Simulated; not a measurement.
Reactions of CH5FNOV, SMILES `[CH3][V]([NH2])(=[O])[F]`.

Program: an electronic-structure code. Geometries: PBE0-D4/def2-TZVP. ΔE: electronic, gas phase. CCSD(T)/CBS is the MP2 limit (def2-TZVPP, def2-QZVPP) plus CCSD(T) − MP2 in def2-TZVPP, frozen cores. This one scheme is used for every species. Functionals use def2-TZVPP. For V outer-core shells are correlated without core-valence functions, which leaves a few kJ/mol of doubt a bond. Scalar relativity is left out up to krypton. Each species was taken in one conformer, which may not be the lowest.

```json
{"reaction": "`[CH3][V]([NH2])(=[O])[F]` + CH₃OH → `C[O][V]([CH3])([NH2])=[O]` + H–F", "B97M-V (kJ/mol)": "42", "CCSD(T)/CBS(def2) (kJ/mol)": "28"}
{"reaction": "`[CH3][V]([NH2])(=[O])[F]` + CH₄ → `[CH3][V]([CH3])(=[O])[F]` + NH₃", "B97M-V (kJ/mol)": "113", "CCSD(T)/CBS(def2) (kJ/mol)": "112"}
{"reaction": "`[CH3][V]([NH2])(=[O])[F]` + `COB(N)O` → `C[O][V]([CH3])([NH2])=[O]` + `NB(O)F`", "B97M-V (kJ/mol)": "21", "CCSD(T)/CBS(def2) (kJ/mol)": "16"}
{"reaction": "`[CH3][V]([NH2])(=[O])[F]` + `CCCNC` → `[CH3][V]([CH3])(=[O])[F]` + `CNCCN`", "B97M-V (kJ/mol)": "131", "CCSD(T)/CBS(def2) (kJ/mol)": "134"}
{"reaction": "`[CH3][V]([NH2])(=[O])[F]` → `[CH3][V](=[NH])([OH])[F]`", "B97M-V (kJ/mol)": "92", "CCSD(T)/CBS(def2) (kJ/mol)": "77"}
{"reaction": "`[CH3][V]([NH2])(=[O])[F]` + HCl → `[CH3][V](=[O])([F])[Cl]` + NH₃", "B97M-V (kJ/mol)": "-62", "CCSD(T)/CBS(def2) (kJ/mol)": "-50"}
{"reaction": "`[CH3][V]([NH2])(=[O])[F]` + `CC(=O)Cl` → `[NH2][V](=[O])([F])[Cl]` + acetone", "B97M-V (kJ/mol)": "-144", "CCSD(T)/CBS(def2) (kJ/mol)": "-135"}
{"reaction": "`[CH3][V]([NH2])(=[O])[F]` + H₂O → `[CH3][V](=[O])([OH])[F]` + NH₃", "B97M-V (kJ/mol)": "-31", "CCSD(T)/CBS(def2) (kJ/mol)": "-17"}
{"reaction": "`[CH3][V]([NH2])(=[O])[F]` + `N[SiH2][SiH2]Cl` → `[CH3][V](=[O])([F])[Cl]` + `N[SiH2][SiH2]N`", "B97M-V (kJ/mol)": "-3", "CCSD(T)/CBS(def2) (kJ/mol)": "7"}
{"reaction": "`[CH3][V]([NH2])(=[O])[F]` + `[O]=[V]([OH])([OH])[Cl]` → `[CH3][V](=[O])([OH])[F]` + `[NH2][V](=[O])([OH])[Cl]`", "B97M-V (kJ/mol)": "20", "CCSD(T)/CBS(def2) (kJ/mol)": "19"}
```

Largest T1 diagnostic: 0.033, for `[NH2][V](=[O])([OH])[Cl]`, so its coupled-cluster energy is less sure.

Wall times of runs on species here (2 to 16 atoms): PBE0-D4/def2-TZVPP single point (23 runs), 0.15 to 11 s each on 2 to 4 threads, plus one NVIDIA H100 GPU for one of the runs; B97M-V/def2-TZVPP single point (23 runs), 0.45 to 22 s each on 2 to 4 threads, plus one NVIDIA H100 GPU for one of the runs; MP2/def2-QZVPP single point (17 runs), 7 to 67 s each on 2 to 4 threads, plus one NVIDIA H100 GPU for one of the runs; CCSD(T)/def2-TZVPP single point (23 runs), 0.25 s to 15 min each on 2 to 4 threads, plus one NVIDIA H100 GPU for one of the runs. They ran on various AMD EPYC, Arm Neoverse and Intel Xeon processors (where recorded). Some hosts and some GPUs were shared, and the program was a development build.
